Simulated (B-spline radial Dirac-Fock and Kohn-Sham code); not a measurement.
The computed values come from a radial B-spline solver: Dirac-Fock ΔSCF + Breit + QED. Free neutral atoms.

Q: Order these X-ray lines by photon energy, lowest first.
A. Pu Lβ15
B. Re Lα2
C. Es Lβ5
D. Np Lβ1
E. Am Lβ5
F. Br Kα2

A: B (8585.4 eV), F (11876.2 eV), A (17203.1 eV), D (17748.4 eV), E (18396.4 eV), C (20248.8 eV).
